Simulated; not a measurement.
Reactions of `CC(N)([SiH3])S`.

Gas-phase electronic energies from the program, PBE0-D4/def2-TZVP geometries. CCSD(T)/CBS adds triple-zeta CCSD(T) − MP2 to the extrapolated MP2 energy (def2 sets, frozen cores). This one scheme is used for every species. DFT in def2-TZVPP. For Ga, Se outer-core shells are correlated without core-valence functions, which leaves a few kJ/mol of doubt a bond. Scalar relativity is left out up to krypton. Each species was taken in one conformer, which may not be the lowest.

| reaction | CCSD(T)/CBS(def2) (kJ/mol) |
| --- | --- |
| `CC(N)([SiH3])S` → `CN[SiH](C)S` | -198 |
| `CC(N)([SiH3])S` + `BSC=C` → `BSC(=C)[SiH3]` + `CC(N)S` | ? |
| `CC(N)([SiH3])S` + `NCBCl` → `[SiH3]NCBCl` + `CC(N)S` | -38 |
| `CC(N)([SiH3])S` + `[F][GaH][SeH]` → `C[Se][GaH][F]` + `NC([SiH3])S` | ? |
| `CC(N)([SiH3])S` + H₂ → `CC(N)S` + SiH₄ | -22 |
| `CC(N)([SiH3])S` + `OP[SiH3]` → `OP[SiH2][SiH3]` + `CC(N)S` | -9 |
| `CC(N)([SiH3])S` + `C=[C]([AlH2])S` → `C=[C]([AlH2])SC` + `NC([SiH3])S` | 23 |
| `CC(N)([SiH3])S` + H–F → `NC(F)([SiH3])S` + CH₄ | ? |
| `CC(N)([SiH3])S` + `CC(C)=N` → `CC(C)=N[SiH3]` + `CC(N)S` | -29 |
| `CC(N)([SiH3])S` + `C#CC[SiH](F)Cl` → `F[SiH](Cl)C[SiH3]` + `C#CC(C)(N)S` | -16 |

Q: Fill in the missing values. (Best estimate.)

A: Computed: `CC(N)([SiH3])S` + `BSC=C` → `BSC(=C)[SiH3]` + `CC(N)S`: -3.9 kJ/mol; `CC(N)([SiH3])S` + `[F][GaH][SeH]` → `C[Se][GaH][F]` + `NC([SiH3])S`: +20.3 kJ/mol; `CC(N)([SiH3])S` + H–F → `NC(F)([SiH3])S` + CH₄: +30.2 kJ/mol.

Largest T1 diagnostic: 0.014, for `BSC(=C)[SiH3]`.

Wall times of runs on species here (2 to 14 atoms): PBE0-D4/def2-TZVPP single point (24 runs), 0.05 to 7 s each on 2 to 4 threads; CCSD(T)/def2-TZVPP single point (24 runs), 0.1 s to 14 min each on 2 to 4 threads, plus one NVIDIA H100 GPU for one of the runs. They ran on various AMD EPYC, Arm Neoverse and Intel Xeon processors (where recorded). Some hosts and some GPUs were shared with other jobs. The program was a development build.
